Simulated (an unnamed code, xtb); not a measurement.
One start relaxed at several levels (xtb for GFN2-xTB, else the unnamed code in def2-TZVP; the unnamed code runs unrestricted): C3H9Ge (intended: SMILES C[C](C)[GeH3]), bond C2-Ge4 stretched by 1.4 A.

```xyz
13

C     -1.5277    -0.3250     1.0119
C     -0.1658    -0.3622     0.4235
C      0.8246    -1.2838     1.0434
Ge     0.7023     1.6235    -2.0940
H     -1.9549    -1.3275     1.0908
H     -1.5092     0.0834     2.0276
H     -2.1957     0.2878     0.4094
H      0.3504    -2.2088     1.3797
H      1.6227    -1.5209     0.3445
H      1.2875    -0.8260     1.9261
H      2.1622     1.9582    -2.0244
H      0.4985     1.0095    -3.4526
H     -0.0945     2.8914    -2.0863
```
Charge 0, spin multiplicity 2.

Bonds are judged by distance (1.2 times the sum of covalent radii, 1.32 for bridging hydrogen, 1.5 where pieces are held stiffly; atoms across a flat four-ring of two O, N, S or halogen bridges, and doubly bridged s-block atoms, are not joined).

The multiplicity alone is fixed; the levels may sit in different spatial states.

```tsv
level	first stationary point	lowering from it (kcal/mol)	final structure	point group	C–C bonds (Å)	C–Ge bonds (Å)	C–H bonds (Å)	lowest mode (cm⁻¹)	rough cost (core-s, shared machine)
GFN2-xTB	minimum	0.0	same bonds	C1 (nearly Cs)	1.486	1.921	1.089 to 1.095	55	-
PBE	minimum	0.0	same bonds	Cs	1.493	1.939	1.099 to 1.109	55	800
B3LYP (VWN5)	minimum	0.0	same bonds	Cs	1.494	1.940	1.091 to 1.101	50	1000
```

GFN2-xTB: This xTB method has no spin polarisation; the multiplicity only sets the occupations.
PBE, B3LYP (VWN5): At the end point <S²> = 0.75.
